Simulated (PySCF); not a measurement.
A PySCF script (with the pyscf-properties extension) for the NMR shieldings of SMILES C(COCC)C#CBBr, C₆H₁₀BBrO, on a GFN2-xTB geometry:

```python
import basis_set_exchange as bse
import numpy as np
from pyscf import gto, dft
from pyscf.prop import nmr

atoms = """
C    -3.028524    0.843923    0.171155
C    -2.461243   -0.170504   -0.819735
O    -1.401358   -0.947497   -0.309913
C    -0.199761   -0.246297   -0.086808
C     0.888644   -1.286018    0.199496
C     2.143335   -0.667395    0.540115
C     3.190620   -0.133800    0.830475
B     4.462269    0.558708    1.189842
Br    4.468296    2.422688    1.382238
H    -3.270364    0.350222    1.109231
H    -3.933847    1.281864   -0.240119
H    -2.317773    1.643187    0.367656
H    -2.138870    0.346573   -1.737024
H    -3.230381   -0.901701   -1.081765
H    -0.291251    0.436562    0.770318
H     0.068545    0.349856   -0.973543
H     1.017909   -1.928316   -0.676085
H     0.559110   -1.917585    1.029547
H     5.464842   -0.025217    1.357785
"""
names = dict.fromkeys(["C", "O", "B", "Br", "H"], "pcSseg-1")
basis = {el: gto.basis.parse(bse.get_basis(n, elements=[el], fmt="nwchem")) for el, n in names.items()}
mol = gto.M(atom=atoms, basis=basis, charge=0, verbose=0)
mf = dft.RKS(mol, xc="PBE0")
mf.grids.level = 2
mf.grids.alignment = dft.numint.BLKSIZE   # the property module wants whole blocks of grid points
mf.conv_tol = 1e-9
mf.kernel()

calc = nmr.RKS(mf)   # GIAO
C = mf.mo_coeff
Co = C[:, mf.mo_occ > 0]
resp = mf.gen_response(singlet=True, hermi=2)
def vind(x):   # induced exchange potential for any number of trial vectors
    d = np.einsum("pi,xij,qj->xpq", C, 2 * x.reshape(-1, C.shape[1], Co.shape[1]), Co, optimize=True)
    return np.einsum("xpq,pi,qj->xij", resp(d - d.transpose(0, 2, 1)), C, Co, optimize=True).ravel()
mo1, _ = nmr.rhf.solve_mo1(calc, with_cphf=vind)
sigma = calc.kernel(mo1)
for i, s in enumerate(sigma):   # ppm
    print("%2d %-2s %9.2f" % (i, mol.atom_pure_symbol(i), np.trace(s) / 3))
```

Problem. What are the results?

Solution. 
```
 0 C     171.01
 1 C     116.54
 2 O     281.19
 3 C     115.16
 4 C     161.19
 5 C      43.85
 6 C      86.45
 7 B      42.41
 8 Br   1999.58
 9 H      30.54
10 H      30.80
11 H      30.00
12 H      28.06
13 H      27.53
14 H      27.62
15 H      28.42
16 H      28.70
17 H      28.75
18 H      25.15
```

These numbers come from an equivalent density-fitted implementation of the same equations, which agrees with the script to about 0.01 ppm for H and up to a few tenths of a ppm for heavy atoms, so last digits may differ.

Relativistic effects, spin–orbit coupling among them, are left out; they matter for Br and for the light atoms bonded to it.

Size and cost of the density-fitted run: 227 basis functions, 55 s wall time on 1 thread of an Arm Neoverse V1, shared host; peak memory 1 GiB.
